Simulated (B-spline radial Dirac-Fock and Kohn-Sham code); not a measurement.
**Scattering functions of Po⁶⁺**

System: polonium as Po⁶⁺ in the configuration 1s2 2s2 2p6 3s2 3p6 3d10 4s2 4p6 4d10 4f14 5s2 5p6 5d10.

Model: configuration-average Dirac-Fock orbitals. Program: an atomic code on a B-spline grid. f₀ is the Fourier transform of the spherical electron density, S the Waller-Hartree incoherent function, and s = sin θ/λ. The electron scattering factor follows from the Mott-Bethe formula f_e = 0.023934 Å⁻¹·(Z − f₀)/s².

| s (Å⁻¹) | f₀ | S | f_e (Å) |
| --- | --- | --- | --- |
| 0 | 78.000 | 0.000 | – |
| 0.05 | 77.477 | 0.488 | 62.452 |
| 0.1 | 75.959 | 1.842 | 19.246 |
| 0.15 | 73.591 | 3.789 | 11.073 |
| 0.2 | 70.582 | 6.019 | 8.029 |
| 0.25 | 67.167 | 8.300 | 6.446 |
| 0.3 | 63.569 | 10.517 | 5.433 |
| 0.35 | 59.977 | 12.653 | 4.694 |
| 0.4 | 56.525 | 14.730 | 4.110 |
| 0.45 | 53.300 | 16.773 | 3.629 |
| 0.5 | 50.340 | 18.788 | 3.222 |
| 0.6 | 45.215 | 22.685 | 2.579 |
| 0.7 | 40.985 | 26.276 | 2.101 |
| 0.8 | 37.393 | 29.457 | 1.743 |
| 0.9 | 34.234 | 32.221 | 1.471 |
| 1 | 31.382 | 34.638 | 1.259 |
| 1.1 | 28.784 | 36.796 | 1.092 |
| 1.2 | 26.426 | 38.775 | 0.957 |
| 1.4 | 22.447 | 42.368 | 0.752 |
| 1.6 | 19.440 | 45.608 | 0.604 |
| 1.8 | 17.268 | 48.564 | 0.493 |
| 2 | 15.703 | 51.258 | 0.409 |
| 2.5 | 13.066 | 56.793 | 0.272 |
| 3 | 10.894 | 60.725 | 0.194 |
| 3.5 | 8.909 | 63.548 | 0.147 |
| 4 | 7.317 | 65.705 | 0.115 |
| 5 | 5.445 | 68.860 | 0.075 |
| 6 | 4.569 | 71.047 | 0.053 |

f₀ starts at the number of electrons, 78, and has fallen to half at s ≈ 0.76 Å⁻¹. The sum of ⟨r²⟩ over the electrons is 28.65 bohr². For an ion f_e diverges as s goes to zero, because of the net charge.

Values without a named source are computed, but for edge energies of neutral atoms, which are taken from tables.
